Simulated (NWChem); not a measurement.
System: CHClFNOSi; SMILES C1=N[Si@](F)(O1)Cl

NWChem input:

```
start job
memory heap 200 mb stack 900 mb global 1100 mb
geometry units angstroms noautoz
  F      1.859982    -0.151278     0.007373
  Si     0.282697     0.046384     0.055138
  Cl    -0.595502    -1.784842     0.037102
  N     -0.366207     1.303601     1.111567
  C     -0.673424     1.857842    -0.008163
  O     -0.301507     1.135574    -1.142790
  H     -1.184053     2.804311    -0.185548
end
basis spherical
  F library def2-svpd
  Si library def2-svpd
  Cl library def2-svpd
  N library def2-svpd
  C library def2-svpd
  O library def2-svpd
  H library def2-svpd
end
dft
  xc xtpss03 ctpss03
  iterations 150
  mulliken
end
task dft energy
```

Parts of the log:

```
             Northwest Computational Chemistry Package (NWChem) 7.3.0
             --------------------------------------------------------

 C1  symmetry detected

                             Geometry "geometry" -> ""
                             -------------------------

 Output coordinates in angstroms (scale by  1.889725989 to convert to a.u.)

  No.       Tag          Charge          X              Y              Z
 ---- ---------------- ---------- -------------- -------------- --------------
    1 F                    9.0000     1.85628750    -0.14144596     0.00386284
    2 Si                  14.0000     0.27628833     0.03150187     0.05744833
    3 Cl                  17.0000    -0.57440488    -1.81193995     0.00276056
    4 N                    7.0000    -0.38986607     1.25688033     1.14022216
    5 C                    6.0000    -0.70695086     1.82932585     0.03246587
    6 O                    8.0000    -0.32587747     1.13617258    -1.11718337
    7 H                    1.0000    -1.23195379     2.77146863    -0.12485509

 Effective nuclear repulsion energy (a.u.)     368.4933231072

                                 NWChem DFT Module
                                 -----------------

 Summary of "ao basis" -> "ao basis" (spherical)
 ------------------------------------------------------------------------------
       Tag                 Description            Shells   Functions and Types
 ---------------- ------------------------------  ------  ---------------------
 F                         def2-svpd                 9       23   4s3p2d
 Si                        def2-svpd                10       24   5s3p2d
 Cl                        def2-svpd                11       27   5s4p2d
 N                         def2-svpd                 8       20   4s2p2d
 C                         def2-svpd                 8       20   4s2p2d
 O                         def2-svpd                 9       23   4s3p2d
 H                         def2-svpd                 4        8   2s2p

            General Information
            -------------------
          SCF calculation type: DFT
          Wavefunction type:  closed shell.
          No. of atoms     :     7
          No. of electrons :    62
           Alpha electrons :    31
            Beta electrons :    31
          Charge           :     0
          Spin multiplicity:     1
          Use of symmetry is: off; symmetry adaption is: off
          Maximum number of iterations: 150
          AO basis - number of functions:   145
                     number of shells:    59
          Convergence on energy requested:  1.00D-06
          Convergence on density requested:  1.00D-05
          Convergence on gradient requested:  5.00D-04

              XC Information
              --------------
                  TPSS metaGGA Exchange Functional  1.000
             TPSS03 metaGGA Correlation Functional  1.000

             Grid Information
             ----------------
          Grid used for XC integration:  medium
          Radial quadrature: Mura-Knowles
          Angular quadrature: Lebedev.
          Tag              B.-S. Rad. Rad. Pts. Rad. Cut. Ang. Pts.
          ---              ---------- --------- --------- ---------
          F                   0.50       49          11.0       434
          Si                  1.10       88          11.0       590
          Cl                  1.00       88          12.0       590
          N                   0.65       49          12.0       434
          C                   0.70       49          13.0       434
          O                   0.60       49          12.0       434
          H                   0.35       45          14.0       434
          Grid pruning is: on
          Number of quadrature shells:   417
          Spatial weights used:  Erf1

      Superposition of Atomic Density Guess
      -------------------------------------

 Sum of atomic energies:       -1014.42884758

      Non-variational initial energy
      ------------------------------

 Total energy =   -1016.751832
 1-e energy   =   -2135.844178
 2-e energy   =     750.599024
 HOMO         =      -0.374797
 LUMO         =       0.003735

     ---------------------------------------------
      Total Density - Mulliken Population Analysis
     ---------------------------------------------

    Atom       Charge   Shell Charges
 -----------   ------   -------------------------------------------------------
    1 F    9     9.80   1.99  1.15  0.77  0.10  3.50  2.11  0.16  0.00  0.01
    2 Si  14    12.00   2.00  1.99  0.77 -0.12  0.07  5.93  0.75  0.20  0.39  0.02
    3 Cl  17    17.59   2.00  1.99  1.24  0.70  0.03  5.94  2.14  3.29  0.23  0.01  0.02
    4 N    7     7.98   1.99  1.11  0.66  0.05  2.46  1.65  0.02  0.04
    5 C    6     4.47   1.99  0.94 -0.04 -0.07  1.52  0.21  0.08 -0.17
    6 O    8     9.00   1.99  1.12  0.76 -0.00  2.98  1.99  0.12  0.01  0.03
    7 H    1     1.16   0.68  0.41  0.02  0.05

   convergence    iter        energy       DeltaE   RMS-Dens  Diis-err
 ---------------- ----- ----------------- --------- --------- ---------
 d= 0,ls=0.0,diis     1  -1017.8370276391 -1.39D+03  1.92D-02  1.32D+00
 d= 0,ls=0.0,diis     2  -1017.5041920200  3.33D-01  1.12D-02  4.75D+00
 d= 0,ls=0.0,diis     3  -1017.9853993586 -4.81D-01  3.56D-03  1.27D-01
 d= 0,ls=0.0,diis     4  -1017.9831091617  2.29D-03  1.87D-03  1.54D-01
 d= 0,ls=0.0,diis     5  -1017.9989673493 -1.59D-02  5.81D-04  7.74D-03
  Resetting Diis
 d= 0,ls=0.0,diis     6  -1017.9997535560 -7.86D-04  1.56D-04  4.16D-04
 d= 0,ls=0.0,diis     7  -1017.9998021817 -4.86D-05  8.14D-05  2.92D-05
 d= 0,ls=0.0,diis     8  -1017.9997943272  7.85D-06  5.21D-05  1.11D-04
 d= 0,ls=0.0,diis     9  -1017.9998051027 -1.08D-05  9.75D-06  1.97D-06
 d= 0,ls=0.0,diis    10  -1017.9998052650 -1.62D-07  3.62D-06  5.97D-07

[...]
```

Level: TPSS/def2-SVPD. All runs use the structure optimised with B3LYP/6-31G* (spherical d).
